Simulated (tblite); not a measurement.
Record of a relaxation.

C₄H₁₂BN.
Bonds: C1–N2, N2–C3, N2–B4, B4–C5, C5–C6, N2–C6. Hydrogens: H7, H8, H9 on C1; H10, H11, H12 on C3; H13, H14 on B4; H15, H16 on C5; H17, H18 on C6.

Computed with GFN2-xTB (tblite), gas phase: L-BFGS steps from a force-field or distance-geometry start until the largest atomic force falls under 0.01 eV/Å. 9 of its 53 geometries are shown.

Step 0: E = -511.5867 eV, largest atomic force 3.060 eV/Å
```
atom  x, y, z in Å  |  force x, y, z in eV/Å
C1     -1.157    1.133   -0.586   -2.262   0.142   0.513
N2     -0.279    0.137   -0.055   -1.799   0.734  -0.469
C3     -1.085   -0.887    0.595   -1.300   0.593  -0.322
B4      0.726   -0.466   -1.018    1.424  -2.471  -0.489
C5      1.628   -0.528    0.320    2.810   0.328  -1.166
C6      0.801    0.656    0.738    0.607  -0.098   1.071
H7     -2.056    0.580   -0.969    0.602   0.826  -0.190
H8     -0.730    1.747   -1.383    0.067  -0.191   0.439
H9     -1.526    1.722    0.287    0.112   0.257  -0.740
H10    -1.634   -0.373    1.422    0.155  -0.744  -0.356
H11    -0.538   -1.757    0.943    0.114   0.316   0.041
H12    -1.802   -1.229   -0.207    0.515   0.045   1.061
H13     1.213    0.245   -1.793   -0.236   0.514  -0.591
H14     0.513   -1.593   -1.361   -0.583   0.257  -0.625
H15     1.483   -1.453    0.865    0.480   0.402   0.459
H16     2.685   -0.306    0.053   -0.348  -0.390   1.124
H17     1.153    1.627    0.323   -0.146  -0.744   0.290
H18     0.596    0.752    1.813   -0.214   0.221  -0.050
```

Step 6: E = -512.5031 eV, largest atomic force 0.416 eV/Å
```
atom  x, y, z in Å  |  force x, y, z in eV/Å
C1     -1.236    1.160   -0.566   -0.034   0.149  -0.139
N2     -0.323    0.139   -0.078   -0.211  -0.033  -0.044
C3     -1.128   -0.862    0.594   -0.179  -0.204   0.097
B4      0.841   -0.583   -1.075   -0.341   0.023   0.238
C5      1.745   -0.525    0.281    0.008  -0.040  -0.001
C6      0.814    0.595    0.742    0.128   0.045  -0.049
H7     -2.099    0.670   -1.039    0.209   0.267   0.147
H8     -0.737    1.752   -1.327    0.079   0.171  -0.025
H9     -1.579    1.823    0.246    0.032  -0.230  -0.200
H10    -1.679   -0.440    1.443    0.030   0.028  -0.071
H11    -0.516   -1.680    0.944    0.170  -0.087   0.102
H12    -1.835   -1.269   -0.131   -0.032  -0.042   0.117
H13     1.148    0.248   -1.862   -0.043  -0.140  -0.168
H14     0.426   -1.623   -1.484    0.140   0.210  -0.029
H15     1.611   -1.386    0.928    0.245  -0.132   0.071
H16     2.812   -0.307    0.206   -0.248   0.189   0.189
H17     1.151    1.554    0.357    0.049   0.121  -0.108
H18     0.575    0.741    1.808    0.000  -0.297  -0.125
```

Step 13: E = -512.5776 eV, largest atomic force 0.166 eV/Å
```
atom  x, y, z in Å  |  force x, y, z in eV/Å
C1     -1.223    1.184   -0.587    0.055  -0.041   0.038
N2     -0.343    0.135   -0.091    0.003  -0.125  -0.033
C3     -1.133   -0.869    0.603   -0.088  -0.084   0.042
B4      0.820   -0.588   -1.065   -0.128   0.014  -0.041
C5      1.739   -0.531    0.281    0.056   0.060   0.027
C6      0.799    0.577    0.732   -0.026  -0.009   0.024
H7     -2.090    0.732   -1.070    0.075   0.060  -0.061
H8     -0.696    1.796   -1.318    0.026  -0.001   0.057
H9     -1.574    1.816    0.234    0.000   0.025  -0.007
H10    -1.680   -0.442    1.447   -0.011   0.107   0.063
H11    -0.495   -1.667    0.966    0.090   0.016   0.027
H12    -1.849   -1.311   -0.085   -0.048  -0.015  -0.089
H13     1.113    0.205   -1.893    0.064   0.059  -0.043
H14     0.426   -1.611   -1.501   -0.033  -0.157   0.043
H15     1.686   -1.396    0.942   -0.012  -0.022  -0.035
H16     2.780   -0.228    0.245    0.083   0.064  -0.113
H17     1.145    1.537    0.349   -0.030   0.032   0.089
H18     0.566    0.668    1.799   -0.076   0.017   0.013
```

Step 20: E = -512.6067 eV, largest atomic force 0.162 eV/Å
```
atom  x, y, z in Å  |  force x, y, z in eV/Å
C1     -1.198    1.191   -0.591    0.050  -0.012  -0.008
N2     -0.359    0.113   -0.095    0.119  -0.034  -0.104
C3     -1.150   -0.879    0.615    0.056   0.068  -0.021
B4      0.798   -0.608   -1.071    0.018   0.054  -0.028
C5      1.745   -0.513    0.256   -0.009   0.066   0.123
C6      0.774    0.554    0.742   -0.039   0.056   0.000
H7     -2.047    0.791   -1.138   -0.052  -0.072  -0.045
H8     -0.624    1.816   -1.270    0.073   0.019  -0.016
H9     -1.561    1.806    0.233   -0.097   0.050   0.084
H10    -1.679   -0.413    1.451   -0.099  -0.029   0.046
H11    -0.479   -1.645    0.996   -0.098  -0.029   0.002
H12    -1.866   -1.344   -0.061    0.008   0.022   0.006
H13     1.097    0.176   -1.913   -0.081  -0.057  -0.021
H14     0.420   -1.658   -1.466    0.001  -0.006   0.013
H15     1.745   -1.385    0.906    0.042  -0.032   0.015
H16     2.766   -0.151    0.189    0.059  -0.029  -0.081
H17     1.099    1.536    0.402   -0.017   0.041   0.017
H18     0.509    0.620    1.805    0.066  -0.076   0.018
```

Step 26: E = -512.6216 eV, largest atomic force 0.163 eV/Å
```
atom  x, y, z in Å  |  force x, y, z in eV/Å
C1     -1.183    1.195   -0.596    0.024  -0.042   0.020
N2     -0.356    0.110   -0.093    0.011   0.010   0.088
C3     -1.162   -0.869    0.620   -0.014  -0.009  -0.015
B4      0.794   -0.616   -1.067    0.002  -0.019  -0.037
C5      1.761   -0.490    0.251   -0.022  -0.037  -0.157
C6      0.772    0.556    0.752    0.054  -0.062   0.022
H7     -2.015    0.799   -1.178    0.041  -0.015  -0.032
H8     -0.574    1.828   -1.240   -0.062   0.020   0.012
H9     -1.583    1.792    0.231   -0.010  -0.004  -0.037
H10    -1.709   -0.406    1.450    0.003   0.018  -0.037
H11    -0.512   -1.647    1.013   -0.009   0.015   0.005
H12    -1.871   -1.338   -0.060   -0.026   0.035  -0.048
H13     1.059    0.144   -1.946   -0.034  -0.061   0.079
H14     0.423   -1.682   -1.434    0.012   0.046   0.046
H15     1.793   -1.372    0.895    0.022   0.127  -0.022
H16     2.781   -0.129    0.129   -0.084   0.036   0.066
H17     1.068    1.562    0.447    0.018  -0.075   0.036
H18     0.507    0.568    1.816    0.074   0.015   0.012
```

Step 32: E = -512.6379 eV, largest atomic force 0.114 eV/Å
```
atom  x, y, z in Å  |  force x, y, z in eV/Å
C1     -1.153    1.195   -0.600   -0.046   0.024  -0.012
N2     -0.354    0.101   -0.073   -0.054   0.045   0.038
C3     -1.195   -0.859    0.625   -0.029  -0.001  -0.003
B4      0.772   -0.638   -1.063    0.009  -0.034   0.044
C5      1.784   -0.456    0.208    0.045  -0.005   0.035
C6      0.777    0.533    0.776    0.012   0.024   0.004
H7     -1.926    0.809   -1.265    0.013  -0.027   0.030
H8     -0.515    1.861   -1.178    0.002  -0.016   0.019
H9     -1.626    1.765    0.209   -0.010  -0.037  -0.036
H10    -1.759   -0.380    1.433    0.007   0.009  -0.039
H11    -0.569   -1.642    1.046   -0.006   0.004  -0.026
H12    -1.890   -1.316   -0.078   -0.009   0.011   0.004
H13     0.979    0.078   -1.984    0.019   0.044   0.002
H14     0.420   -1.727   -1.364   -0.052  -0.033   0.011
H15     1.891   -1.316    0.865    0.046  -0.096  -0.041
H16     2.774   -0.039    0.050    0.023   0.054   0.000
H17     1.032    1.564    0.535    0.045   0.028  -0.017
H18     0.549    0.472    1.846   -0.015   0.007  -0.012
```

Step 39: E = -512.6427 eV, largest atomic force 0.033 eV/Å
```
atom  x, y, z in Å  |  force x, y, z in eV/Å
C1     -1.149    1.193   -0.601   -0.010   0.010  -0.006
N2     -0.352    0.104   -0.062   -0.018   0.002  -0.008
C3     -1.208   -0.851    0.623    0.001  -0.002   0.005
B4      0.768   -0.645   -1.054   -0.012   0.013   0.014
C5      1.797   -0.449    0.201    0.002   0.011   0.019
C6      0.785    0.528    0.785   -0.023  -0.011   0.000
H7     -1.901    0.795   -1.283    0.023   0.003   0.004
H8     -0.504    1.869   -1.159   -0.015  -0.002   0.000
H9     -1.652    1.751    0.196    0.004  -0.015  -0.009
H10    -1.779   -0.368    1.424    0.011  -0.007  -0.002
H11    -0.592   -1.641    1.045   -0.007  -0.005   0.013
H12    -1.899   -1.300   -0.089    0.007   0.020   0.008
H13     0.962    0.066   -1.982    0.015   0.010  -0.024
H14     0.404   -1.738   -1.334   -0.003   0.006  -0.001
H15     1.936   -1.319    0.840    0.019   0.005   0.003
H16     2.773   -0.004    0.030    0.011  -0.014  -0.015
H17     1.040    1.564    0.554    0.004  -0.033   0.001
H18     0.561    0.454    1.854   -0.009   0.008  -0.003
```

Step 46: E = -512.6432 eV, largest atomic force 0.016 eV/Å
```
atom  x, y, z in Å  |  force x, y, z in eV/Å
C1     -1.148    1.193   -0.602    0.004  -0.004   0.001
N2     -0.353    0.104   -0.061    0.004  -0.009  -0.012
C3     -1.210   -0.850    0.624    0.000   0.005   0.003
B4      0.767   -0.645   -1.053   -0.004   0.000   0.005
C5      1.799   -0.448    0.200    0.000   0.001   0.001
C6      0.785    0.525    0.787   -0.005  -0.003  -0.005
H7     -1.892    0.794   -1.291   -0.001  -0.003  -0.001
H8     -0.503    1.872   -1.155    0.004   0.005   0.001
H9     -1.657    1.747    0.194   -0.009  -0.002   0.000
H10    -1.780   -0.366    1.424   -0.002   0.005   0.009
H11    -0.598   -1.642    1.049   -0.002  -0.001  -0.008
H12    -1.903   -1.295   -0.089    0.003   0.001   0.006
H13     0.961    0.062   -1.985    0.005   0.002   0.004
H14     0.401   -1.738   -1.330   -0.001  -0.001  -0.007
H15     1.950   -1.317    0.838   -0.003  -0.001   0.004
H16     2.772    0.001    0.021    0.003   0.002  -0.003
H17     1.041    1.560    0.559    0.000   0.001   0.003
H18     0.558    0.449    1.856    0.004   0.000   0.001
```

Step 52: E = -512.6433 eV, largest atomic force 0.007 eV/Å
```
atom  x, y, z in Å  |  force x, y, z in eV/Å
C1     -1.149    1.192   -0.603   -0.001  -0.001  -0.001
N2     -0.353    0.104   -0.062    0.002   0.000   0.000
C3     -1.210   -0.849    0.626    0.000  -0.001  -0.001
B4      0.767   -0.645   -1.053    0.003   0.002  -0.002
C5      1.799   -0.449    0.200   -0.002   0.001   0.001
C6      0.785    0.525    0.786    0.002   0.001   0.003
H7     -1.891    0.791   -1.293    0.002   0.002  -0.006
H8     -0.504    1.873   -1.153    0.000  -0.002   0.002
H9     -1.662    1.743    0.192   -0.003  -0.002   0.000
H10    -1.776   -0.363    1.428    0.004   0.000   0.003
H11    -0.599   -1.643    1.047    0.004   0.002   0.000
H12    -1.905   -1.292   -0.085   -0.007   0.001   0.000
H13     0.967    0.065   -1.982   -0.004   0.001  -0.001
H14     0.400   -1.737   -1.335    0.002   0.002   0.004
H15     1.950   -1.317    0.841   -0.001   0.000  -0.005
H16     2.772    0.000    0.019   -0.002  -0.005   0.005
H17     1.042    1.560    0.559   -0.004   0.000  -0.005
H18     0.558    0.449    1.855    0.002  -0.002   0.003
```

Q: Summarise the path.

A: The energy falls by 101.94 kJ/mol from step 0 to step 52; nine tenths of that is first reached at step 8. It falls at every step. The largest force goes from 3.060 to 0.007 eV/Å. Among the bonds N2–B4 changes most, from 1.517 to 1.672 Å; the atoms move by 0.259 Å rms after alignment.

Q: Follow the three bonds and two angles with the largest change from start to end.

A: 
| step | E above end (kJ/mol) | largest force (eV/Å) | N2–B4 (Å) | N2–C6 (Å) | C3–H12 (Å) | C5–B4–H14 (°) | B4–C5–H16 (°) |
| --- | --- | --- | --- | --- | --- | --- | --- |
| 0 | 101.94 | 3.060 | 1.517 | 1.438 | 1.129 | 107.5 | 108.9 |
| 2 | 48.80 | 1.246 | 1.607 | 1.481 | 1.081 | 113.4 | 112.6 |
| 5 | 17.03 | 0.549 | 1.699 | 1.477 | 1.086 | 120.3 | 118.2 |
| 7 | 10.80 | 0.362 | 1.680 | 1.475 | 1.094 | 120.6 | 120.8 |
| 9 | 8.56 | 0.233 | 1.668 | 1.481 | 1.092 | 120.8 | 122.0 |
| 11 | 7.42 | 0.186 | 1.675 | 1.481 | 1.088 | 121.3 | 122.2 |
| 14 | 5.85 | 0.166 | 1.679 | 1.474 | 1.088 | 121.4 | 121.1 |
| 16 | 4.93 | 0.149 | 1.673 | 1.475 | 1.090 | 120.9 | 120.5 |
| 18 | 4.25 | 0.144 | 1.674 | 1.477 | 1.090 | 120.6 | 120.7 |
| 20 | 3.53 | 0.162 | 1.677 | 1.476 | 1.089 | 120.5 | 121.0 |
| 23 | 2.77 | 0.114 | 1.670 | 1.475 | 1.089 | 120.4 | 120.2 |
| 25 | 2.37 | 0.146 | 1.669 | 1.477 | 1.088 | 120.2 | 119.5 |
| 27 | 1.78 | 0.155 | 1.677 | 1.479 | 1.088 | 119.9 | 119.1 |
| 29 | 1.12 | 0.152 | 1.682 | 1.480 | 1.089 | 119.4 | 119.4 |
| 32 | 0.52 | 0.114 | 1.672 | 1.479 | 1.089 | 119.0 | 119.6 |
| 34 | 0.30 | 0.078 | 1.670 | 1.479 | 1.089 | 119.0 | 119.6 |
| 36 | 0.14 | 0.054 | 1.674 | 1.480 | 1.089 | 119.1 | 119.7 |
| 38 | 0.08 | 0.041 | 1.675 | 1.481 | 1.090 | 119.1 | 119.7 |
| 41 | 0.03 | 0.032 | 1.671 | 1.480 | 1.089 | 119.0 | 119.5 |
| 43 | 0.02 | 0.010 | 1.672 | 1.480 | 1.089 | 118.9 | 119.4 |
| 45 | 0.01 | 0.019 | 1.673 | 1.480 | 1.089 | 119.0 | 119.3 |
| 47 | 0.01 | 0.011 | 1.672 | 1.480 | 1.089 | 119.0 | 119.3 |
| 50 | 0.00 | 0.019 | 1.672 | 1.480 | 1.089 | 119.2 | 119.2 |
| 52 | 0.00 | 0.007 | 1.672 | 1.480 | 1.089 | 119.2 | 119.1 |

The cost below is that of the whole relaxation. Time: 0.42 s. Hardware: one thread, Arm Neoverse N1 (aarch64), no GPU, shared host with 64 logical CPUs at a one-minute load of 57.
